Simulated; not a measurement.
The nuclear charge of the berkelium ion Bk+ is varied continuously with 96 electrons held in [Rn] 5f9 7s1. Calculated with a radial shooting solver on a logarithmic mesh with Libxc functionals: scalar-relativistic Kohn-Sham, PBEsol, spin-polarised, spherical densities, finite nucleus; open shells are filled with parallel spins first (spin-orbit coupling, left out, can overturn this in heavy ions); Fermi nuclear charge, rms radius 5.82 fm (estimated from 0.836 A^(1/3) + 0.57 fm). By the Hellmann-Feynman theorem dE/dZ = E(electron-nucleus)/Z, the electronic potential at the nucleus (averaged over a nucleus of fixed radius). The scalar-relativistic energy here is not variational (the density holds large components alone), so the two differ by a part that grows with Z.

| Z | E (hartree) | E(electron-nucleus)/Z (hartree) | HOMO | e(HOMO) (eV) | <r> HOMO (bohr) |
|---|---|---|---|---|---|
| 96.4 | -31529.5186 | -834.935 | 5f | -1.595 | 1.393 |
| 96.6 | -31699.2094 | -837.977 | 5f | -3.702 | 1.334 |
| 96.8 | -31869.5299 | -841.022 | 5f | -5.998 | 1.293 |
| 97 | -32040.4812 | -844.073 | 5f | -8.446 | 1.259 |
| 97.2 | -32212.0644 | -847.130 | 5f | -11.026 | 1.231 |
| 97.4 | -32384.2810 | -850.193 | 7s | -12.719 | 3.373 |
| 97.6 | -32557.1326 | -853.262 | 7s | -14.317 | 3.291 |
| 97.8 | -32730.6207 | -856.340 | 7s | -15.967 | 3.214 |
| 98 | -32904.7470 | -859.424 | 7s | -17.668 | 3.143 |

The central difference of E at Z = 97 is -856.336 hartree, to compare with the third column; the second derivative is -15.8 hartree. No converged solution with all levels bound was reached at Z = 96, 96.2.

Cost: 11 timed runs behind this (2 unconverged or failed) lasted 0.45 to 4.7 s of wall time each (median 0.47 s), on one thread (processor not recorded).
